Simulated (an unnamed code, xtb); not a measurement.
**CClSi2: where a starting geometry ends**

The starting geometry of this gas-phase doublet has its atoms placed at random.

```xyz
4

C     0.0402   -1.0485   -0.6160
Cl   -1.1823   -0.9896    0.5046
Si    0.9094   -0.6321    0.9396
Si   -0.6606    1.1909   -0.0579
```

Q: One run relaxed it with r2SCAN-D4/def2-SVP. What is a likely outcome?

A: It ends as a structure with Cl2 bridging Si3 and Si4, given below by its coordinates. Distances that change by over a tenth: C1–Cl2 (1.66 → 2.07 Å), Cl2–Si3 (2.17 → 2.42 Å). Contacts that close: C1–Si4 (2.41 → 1.88 Å).

The energy falls by 2.07 eV over 8 steps:

```
step  E − E(last) (eV)
   1             2.069
   2             0.704
   3             0.245
   4             0.042
   5             0.011
   6             0.003
   7             0.000
   8             0.000
```

Final geometry (Å):

```csv
atom,x (Å),y (Å),z (Å)
C,0.1135,-0.6758,-0.6879
Cl,-1.3849,-1.1188,0.6733
Si,0.9755,-0.6817,0.9850
Si,-0.5974,0.9970,-0.2000
```

From the same start GFN2-xTB ends elsewhere, differing in C1–Cl2 (1.76 against 2.07 Å here), Cl2–Si3 (3.36 against 2.42 Å here), Cl2–Si4 (3.35 against 2.42 Å here), Si3–Si4 (2.42 against 2.59 Å here).

From so rough a start the end depends on the optimiser's path, so another program may land elsewhere. No frequencies were run, so the end isn't proven a minimum. Open shells are spin-unrestricted. Run with the unnamed code, 76 s on 1 thread of Arm Neoverse V1, with other jobs on the host.
